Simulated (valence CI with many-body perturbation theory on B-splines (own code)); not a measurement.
**Sensitivity of CI+MBPT for Bh⁷⁵⁺**

Calculated by valence CI with perturbative core correlation (CI+MBPT): four valence electrons over a frozen Dirac-Fock core [Ar] 3d10, a basis of 6 s, 6 p, 5 d, 3 f, 1 g functions for each j, with the one-electron correlation potential Σ1, the two-electron term Σ2, the three-electron term Σ3, Breit, model QED; selected CI, second order for the rest, scaled by the run's own slope (own B-spline code, finite nucleus).

The last digits are not significant, and no measured levels were compared; by estimate large intervals hold to a few tenths of a per cent, small ones and those within an open d or f shell to about a per cent.

The reference run has the lowest level (4s^2 4p1/2^2) J=0 and an ionisation energy of 6651.07 eV. Its largest variational space holds 10000 state functions.

Levels are named by their leading jj configuration (3d3/2^4 stands for four electrons in 3d with j = 3/2), which in mixed levels can hold well under half, so a name can repeat and another be missing.

Changed runs:
A. scale of Σ2 1 → 1.2
B. Breit term on → off; screening of Σ1 on → off
C. lowest core n in screening and Σ2 1 → 2; Davidson tolerance 2e-05 → 0.001
D. correlating orbitals by l 3 3 3 2 1 → 2 2 1 1 0; natural orbitals for correlation on → off (bad on purpose)

Excitation energies of the reference run in cm⁻¹, and shifts in cm⁻¹:

```
                 Level  Reference      A       B         C      D
(4s^2 4p1/2 4p3/2) J=1    5818310   +889  +64283      +1.9   -894
(4s^2 4p1/2 4p3/2) J=2    5872140   +775  +65787      +1.4   -539
(4s 4p1/2^2 4p3/2) J=2    7395070   +805  +23954       +13  -1105
(4s 4p1/2^2 4p3/2) J=1    7582510   -315  +24787       +16   -613
(4s^2 4p1/2 4d3/2) J=2    8036420   +496  +68480      +3.8   -537
(4s^2 4p1/2 4d3/2) J=1    8305280  -1772  +65264      +5.2   +620
(4s^2 4p1/2 4d5/2) J=2    9271150   -769  +83753      +4.2   -387
(4s^2 4p1/2 4d5/2) J=3    9289650   -524  +86428      +4.2   +100
(4s 4p1/2^2 4d3/2) J=1    9630600   +258  +24034       +14   -703
(4s 4p1/2^2 4d3/2) J=2    9688360   +170  +25721       +14   -330
(4s 4p1/2^2 4d5/2) J=3   10829700   -606  +44500       +14   -713
(4s 4p1/2^2 4d5/2) J=2   10940100   -953  +42278       +14   +163
Ionisation energy (eV)    6651.07  +0.18  +14.26  +0.00059  -0.40
```

Run times: 5 timed runs behind this took 33 to 45 s of wall time each (median 42 s), on one thread of Arm Neoverse N1. The hosts were shared with other jobs.
